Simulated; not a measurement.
The gradient vanishes at this geometry of RuF4 (point group D4h).

```xyz
5

Ru     0.0000     0.0000     0.0000
F      1.8311     0.0027    -0.0107
F     -0.0025     1.8310     0.0234
F     -1.8311    -0.0027     0.0147
F      0.0025    -1.8309    -0.0274
```
Charge 0, spin multiplicity 1.

Q: Is this stationary point a minimum or a saddle point for B3LYP (VWN5)/def2-TZVP with def2 ECPs, unrestricted as run? Give the evidence from the Hessian.

A: Minimum. Modes (cm⁻¹): 65, 201, 220, 220, 270, 593, 667, 723, 723. At this level the state lies 20.9 kcal/mol above the end found at multiplicity 5. With <S²> = 1.64, this M_S = 0 solution mixes singlet and higher spin states and is not a pure singlet. Spin–orbit coupling is left out, which matters for heavy atoms.
